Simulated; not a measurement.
Q: Coulomb parameter of the 5f shell of the fermium ion Fm3+ in the model configuration [Rn] 5f9.5 7p1.5, as a second difference U = [E(n + 0.25) + E(n - 0.25) - 2 E(n)] / (0.25)^2 with all orbitals relaxed. "Bare": the charge of the atom changes with n. "Screened": the 7p shell takes up the change at fixed total charge, which measures U(5f,5f) + U(7p,7p) - 2 U(5f,7p). Calculated with a radial shooting solver on a logarithmic mesh with Libxc functionals: scalar-relativistic Kohn-Sham, PBE, spin-unpolarised, spherical densities, point nucleus. Estimate both.

A: U(bare) = 16.727 eV, U(screened by 7p) = 6.739 eV, against the Slater integral F0(5f,5f) = 24.422 eV with frozen orbitals.

Run times: 5 timed runs behind this took 0.19 to 0.2 s of wall time each (median 0.2 s), on one thread (processor not recorded).
